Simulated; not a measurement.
Coulomb parameter of the 5f shell of the americium ion Am2+ in the model configuration [Rn] 5f5.5 7s1.5, as a second difference U = [E(n + 0.25) + E(n - 0.25) - 2 E(n)] / (0.25)^2 with all orbitals relaxed. "Bare": the charge of the atom changes with n. "Screened": the 7s shell takes up the change at fixed total charge, which measures U(5f,5f) + U(7s,7s) - 2 U(5f,7s). All-electron calculation, scalar-relativistic Kohn-Sham, BLYP, spin-unpolarised, spherical densities, point nucleus. Program: a radial shooting solver on a logarithmic mesh with Libxc functionals.

| case | configuration | E - E(n) (eV) |
|---|---|---|
| start | [Rn] 5f5.5 7s1.5 | 0.000 |
| bare +0.25 | [Rn] 5f5.75 7s1.5 | -5.537 |
| bare -0.25 | [Rn] 5f5.25 7s1.5 | 6.400 |
| screened +0.25 | [Rn] 5f5.75 7s1.25 | -1.516 |
| screened -0.25 | [Rn] 5f5.25 7s1.75 | 1.779 |

U(bare) = 13.806 eV, U(screened by 7s) = 4.214 eV, against the Slater integral F0(5f,5f) = 20.189 eV with frozen orbitals.

Time and hardware: 5 timed runs behind this took 0.18 to 0.2 s of wall time each (median 0.18 s), on one thread (processor not recorded).
